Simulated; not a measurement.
Mc I, configuration [Rn] 5f14 6d10 7s2 7p3 (a chosen configuration; the ground configuration is not known). All-electron calculation, scalar-relativistic Kohn-Sham, PBE, spin-polarised, spherical densities, point nucleus; open shells are filled with parallel spins first (spin-orbit coupling, left out, can overturn this in heavy ions). Program: a radial shooting solver on a logarithmic mesh with Libxc functionals.

Normalised radial functions P(r) = r R(r), r in bohr:

| r | 6d up | 7s down | 7p up |
|---|---|---|---|
| 0.002559 | 0.0004 | 0.0862 | 0.0083 |
| 0.003003 | 0.0006 | 0.0852 | 0.0104 |
| 0.003524 | 0.0009 | 0.0822 | 0.0130 |
| 0.004135 | 0.0014 | 0.0769 | 0.0162 |
| 0.004853 | 0.0021 | 0.0686 | 0.0200 |
| 0.005695 | 0.0031 | 0.0571 | 0.0246 |
| 0.006683 | 0.0046 | 0.0419 | 0.0301 |
| 0.007842 | 0.0069 | 0.0231 | 0.0363 |
| 0.009277 | 0.0103 | -0.0005 | 0.0436 |
| 0.01089 | 0.0150 | -0.0259 | 0.0510 |
| 0.01278 | 0.0218 | -0.0527 | 0.0585 |
| 0.01499 | 0.0312 | -0.0788 | 0.0653 |
| 0.01759 | 0.0441 | -0.1011 | 0.0705 |
| 0.02065 | 0.0613 | -0.1158 | 0.0726 |
| 0.02423 | 0.0837 | -0.1184 | 0.0701 |
| 0.02843 | 0.1114 | -0.1051 | 0.0613 |
| 0.03337 | 0.1442 | -0.0733 | 0.0449 |
| 0.03916 | 0.1800 | -0.0236 | 0.0204 |
| 0.04595 | 0.2148 | 0.0385 | -0.0108 |
| 0.05392 | 0.2421 | 0.1019 | -0.0452 |
| 0.06328 | 0.2526 | 0.1500 | -0.0762 |
| 0.07485 | 0.2338 | 0.1639 | -0.0956 |
| 0.08784 | 0.1776 | 0.1278 | -0.0923 |
| 0.1031 | 0.0807 | 0.0427 | -0.0621 |
| 0.121 | -0.0490 | -0.0720 | -0.0074 |
| 0.142 | -0.1881 | -0.1767 | 0.0589 |
| 0.1666 | -0.2990 | -0.2230 | 0.1139 |
| 0.1955 | -0.3384 | -0.1749 | 0.1317 |
| 0.2294 | -0.2735 | -0.0343 | 0.0955 |
| 0.2692 | -0.1019 | 0.1472 | 0.0097 |
| 0.3159 | 0.1364 | 0.2823 | -0.0952 |
| 0.3708 | 0.3632 | 0.2887 | -0.1715 |
| 0.4351 | 0.4877 | 0.1390 | -0.1756 |
| 0.5106 | 0.4444 | -0.1123 | -0.0930 |
| 0.604 | 0.2112 | -0.3572 | 0.0573 |
| 0.7088 | -0.1299 | -0.4475 | 0.2003 |
| 0.8318 | -0.4907 | -0.3386 | 0.2803 |
| 0.9761 | -0.7780 | -0.0592 | 0.2595 |
| 1.145 | -0.9326 | 0.2951 | 0.1375 |
| 1.344 | -0.9432 | 0.6098 | -0.0527 |
| 1.577 | -0.8395 | 0.8008 | -0.2622 |
| 1.851 | -0.6713 | 0.8396 | -0.4452 |
| 2.172 | -0.4869 | 0.7500 | -0.5709 |
| 2.549 | -0.3213 | 0.5867 | -0.6259 |
| 2.992 | -0.1920 | 0.4069 | -0.6120 |
| 3.511 | -0.1028 | 0.2500 | -0.5417 |
| 4.153 | -0.0466 | 0.1297 | -0.4298 |
| 4.873 | -0.0190 | 0.0593 | -0.3130 |
| 5.719 | -0.0066 | 0.0230 | -0.2078 |
| 6.711 | -0.0019 | 0.0074 | -0.1250 |
| 7.876 | -0.0004 | 0.0019 | -0.0669 |
| 9.242 | -0.0001 | 0.0004 | -0.0311 |
| 10.85 | 0.0000 | 0.0001 | -0.0123 |

6d up: eigenvalue -21.568 eV, 3 radial nodes at r = 0.114, 0.289, 0.669 bohr, <r> = 1.48 bohr, 90 % of the charge inside 2.19 bohr. 7s down: eigenvalue -18.096 eV, 6 radial nodes at r = 0.00924, 0.0417, 0.110, 0.237, 0.477, 1.00 bohr, <r> = 2.02 bohr, 90 % of the charge inside 2.91 bohr. 7p up: eigenvalue -4.770 eV, 5 radial nodes at r = 0.0436, 0.123, 0.273, 0.569, 1.29 bohr, <r> = 3.24 bohr, 90 % of the charge inside 4.86 bohr.

The calculation behind this took 0.49 s (wall time) on one thread (processor not recorded).
